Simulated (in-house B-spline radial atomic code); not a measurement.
# RPA and G0W0 on r2SCAN: the francium ion Fr⁺

Configuration [Xe] 4f14 5d10 6s2 6p6, mean-field start r2SCAN. Computed with a B-spline radial code for spherical atoms: all electrons, scalar-relativistic (spin-free one-electron X2C), finite nucleus, each spin shell either full or empty, empty states to l = 9 with an (l + 1/2)⁻⁴ tail; G0W0 by contour deformation at full frequency.

Without the two-electron picture change, the correlation of inner shells comes somewhat too large for so heavy an element.

Spin-orbit coupling, left out, splits p levels strongly here.

Command:
```bash
python run_gw.py task.json out
```
Settings (radii: box in bohr, nucleus in fm):
```
Z                        87
electrons                86
configuration            [Xe] 4f14 5d10 6s2 6p6
hamiltonian              x2c
method                   r2scan
lmax                     9
rms_radius               5.6951
spin_polarised           False
box_radius               23.78
intervals                69
```

Cost of the run: 8.1 s on 1 thread of Arm Neoverse N1, with other jobs on the host.

Energies (hartree):

| term | value |
| --- | --- |
| mean-field total | -24265.08955 |
| Hartree-Fock functional on these orbitals | -24258.43391 |
| direct second order | -8.6712 |
| second-order exchange | 2.1298 |
| SOSEX correction | 2.0122 |

Q: What is the RPA correlation energy, and what remains with SOSEX?

A: RPA gives -7.6486 hartree (-2.42 eV per electron); RPA + SOSEX gives -5.6364, and the second-order doubles -6.5415 hartree (no singles). SOSEX takes back 26 % of the RPA value.

Quasi-particle levels (eV):

```json
{"level": "6p", "occupied": "yes", "mean field": "-17.861", "Σx - vxc": "-3.88", "Σc": "?", "QP weight": "?", "G0W0": "?"}
{"level": "7s", "occupied": "no", "mean field": "-4.860", "Σx - vxc": "1.77", "Σc": "-0.88", "QP weight": "0.974", "G0W0": "-3.963"}
```

G0W0 = mean field + (Σx - vxc) + Σc, with Σc (partial-wave tail included) taken at the quasi-particle energy. Only the outer levels were computed. Levels of low weight are left out.

Q: Where does G0W0 put 6p?

A: At -22.326 eV, with Σc = -0.58 eV and a quasi-particle weight of 0.915. The tabulated removal energy is 22.4 ± 1.9 eV (NIST, semi-empirical); the calculation leaves out spin-orbit coupling, Breit and QED terms, and what these don't explain is the method's own error.
